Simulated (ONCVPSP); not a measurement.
**Plane-wave convergence, ONCV potential for plutonium (Pu)**

plutonium, optimised norm-conserving Vanderbilt (ONCV), made with ONCVPSP 4.0.1 (PBE, scalar-relativistic). Core [Xe] 4f14 5d10, reference 5f5 6s2 6p6 6d1 7s2. Waves: 6s+7s: rc 2.50 bohr, ncon 5, nbas 8, qcut 4.8 1/bohr, 2 projectors; 6p: rc 2.95 bohr, ncon 5, nbas 9, qcut 5 1/bohr, 1 projector; 6d: rc 3.95 bohr, ncon 5, nbas 10, qcut 4.1 1/bohr, 2 projectors, debl 2.8 Ha; 5f: rc 1.85 bohr, ncon 4, nbas 9, qcut 10.4 1/bohr, 2 projectors, debl 2.8 Ha. Local part: polynomial inside 1.35 bohr (lpopt 2, dvloc0 -1 Ha). Core correction: polynomial model core, fcfact 0.6.

Task: For each optimised wave give the share of its norm inside rc, the residual kinetic energy above qcut (Ha) and the cutoffs (Ha) for errors of 10, 1, 0.1 and 0.01 mHa per electron.

Result:

```json
{"wave": "6s", "norm inside rc": "0.981", "residual KE": "9.5e-05", "10 mHa": "7.0", "1 mHa": "9.4", "0.1 mHa": "12.0", "0.01 mHa": "25.8"}
{"wave": "7s", "norm inside rc": "0.116", "residual KE": "7.8e-05", "10 mHa": "5.3", "1 mHa": "8.9", "0.1 mHa": "11.5", "0.01 mHa": "26.3"}
{"wave": "6p", "norm inside rc": "0.962", "residual KE": "1.0e-06", "10 mHa": "3.9", "1 mHa": "5.2", "0.1 mHa": "8.4", "0.01 mHa": "10.7"}
{"wave": "6d", "norm inside rc": "0.749", "residual KE": "1.1e-07", "10 mHa": "3.5", "1 mHa": "4.9", "0.1 mHa": "6.1", "0.01 mHa": "6.9"}
{"wave": "d projector 2", "norm inside rc": "0.234", "residual KE": "1.3e-04", "10 mHa": "5.5", "1 mHa": "7.0", "0.1 mHa": "9.3", "0.01 mHa": "14.7"}
{"wave": "5f", "norm inside rc": "0.827", "residual KE": "8.7e-08", "10 mHa": "32.9", "1 mHa": "38.8", "0.1 mHa": "43.6", "0.01 mHa": "47.4"}
{"wave": "f projector 2", "norm inside rc": "0.160", "residual KE": "8.4e-07", "10 mHa": "33.9", "1 mHa": "40.8", "0.1 mHa": "45.9", "0.01 mHa": "50.1"}
```

The occupied waves need 39 Ha and 44 Ha for 1 and 0.1 mHa. Note: no bound ghost flagged; GHOST(+) flagged for s at 60.6 eV.

Cost: the ONCVPSP run behind this took 7.5 s of wall time on one thread (processor not recorded).
